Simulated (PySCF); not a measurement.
Molecule: SMILES FC[SiH2]O[SiH2][SiH3], CH9FOSi3.

Geometry:
```csv
atom,x (Å),y (Å),z (Å)
F1,-1.505,-0.081,-1.329
C2,-2.188,0.622,-0.347
Si3,-0.916,1.268,0.899
O4,-0.035,-0.028,1.436
Si5,0.849,-1.292,0.791
Si6,2.139,-0.566,-1.033
H7,-2.770,1.432,-0.821
H8,-2.907,-0.061,0.140
H9,-1.609,1.910,2.050
H10,-0.019,2.249,0.218
H11,-0.070,-2.397,0.378
H12,1.740,-1.809,1.872
H13,1.265,-0.020,-2.114
H14,2.930,-1.718,-1.570
H15,3.091,0.502,-0.593
```

Geometry PBE0-D3(BJ)/def2-SVP throughout; GIAO in PySCF 2.14, gas phase, one conformer, non-relativistic; equivalent atoms averaged; basis pcSseg-1.

For orientation, OPBE gives these absolute shieldings σ: F1 456.1, C2 107.9, Si3 379.5, Si6 465.8, O4 326.1, H11/H12 25.63, H9/H10 26.16, H7/H8 26.57, H13/H14/H15 27.65 ppm.

A run gave: F1 451.2, C2 104.8, Si3 389.5, Si6 469.8, O4 321.6, H11/H12 25.91, H9/H10 26.44, H7/H8 26.71, H13/H14/H15 27.90 ppm (absolute shieldings σ).

Which functional was used in that run?
A. KT3
B. B97-2
C. LDA
D. PBE0

Results:

A. F1 tells them apart best: KT3 gives 451.2, PBE0 gives 474.1, B97-2 gives 470.2, LDA gives 467.7 ppm.

Wall time of the runs with 15 atoms in the input: PBE0/pcSseg-1 NMR shielding, 16 s; B97-2/pcSseg-1 NMR shielding, 17 s; LDA/pcSseg-1 NMR shielding, 19 s; KT3/pcSseg-1 NMR shielding, 20 s; OPBE/pcSseg-1 NMR shielding, 25 s. They ran on one thread (processor not recorded). The times give a sense of scale, and aren't a controlled comparison.
